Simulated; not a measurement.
The cluster C₂₂⁻ (the lowest doublet isomer of a short search), 22 atoms. Hardware: 2 threads of AMD EPYC 7R13 on a shared host and a share (18 GiB) of an NVIDIA H100 80GB HBM3.

Correlated methods freeze 22 core orbitals. Single mean-field runs in def2-TZVP are fitted with def2-universal-jkfit.

**Question.** How many basis functions does each of these runs have, and roughly what does it cost? PBE-D4/def2-TZVP, charge -1 doublet, energy and forces, from earlier orbitals; MP2/def2-SVP, charge -1 doublet, energy, from earlier orbitals; PBE0-D4/def2-SVP, charge -1 doublet, energy, from earlier orbitals; r2SCAN-D4/def2-TZVP, charge -1 doublet, energy, from earlier orbitals; PBE-D4/def2-SVP, charge -1 doublet, relaxation, 11 steps; CAM-B3LYP-D4/def2-TZVP, charge -1 doublet, energy, from earlier orbitals; PBE-D4/def2-SVP, charge -1 doublet, energy, from earlier orbitals; PBE-D4/def2-SVP, charge -1 doublet, energy with a search over starts; PBE0-D4/def2-TZVP, charge -1 doublet, energy, from earlier orbitals; RPA@PBE/def2-SVP, charge -1 doublet, energy, from earlier orbitals.

**Answer.** Other jobs shared the machine, so times can vary by a factor of up to 3.

```csv
run,functions,fitting or Cholesky vectors,wall time,peak host memory (GiB)
"MP2/def2-SVP, charge -1 doublet, energy, from earlier orbitals",308,3224,20 s,0.89
"PBE-D4/def2-TZVP, charge -1 doublet, energy and forces, from earlier orbitals",682,1650,23 s,1.2
"PBE-D4/def2-SVP, charge -1 doublet, energy, from earlier orbitals",308,3476,24 s,1
"RPA@PBE/def2-SVP, charge -1 doublet, energy, from earlier orbitals",308,3224,25 s,1.7
"PBE0-D4/def2-SVP, charge -1 doublet, energy, from earlier orbitals",308,3224,29 s,1
"PBE0-D4/def2-TZVP, charge -1 doublet, energy, from earlier orbitals",682,1650,35 s,1.2
"PBE-D4/def2-SVP, charge -1 doublet, energy with a search over starts",308,3476,38 s,1.1
"r2SCAN-D4/def2-TZVP, charge -1 doublet, energy, from earlier orbitals",682,1650,38 s,1.4
"CAM-B3LYP-D4/def2-TZVP, charge -1 doublet, energy, from earlier orbitals",682,1650,45 s,1.3
"PBE-D4/def2-SVP, charge -1 doublet, relaxation, 11 steps",308,3476,67 s,0.98
```
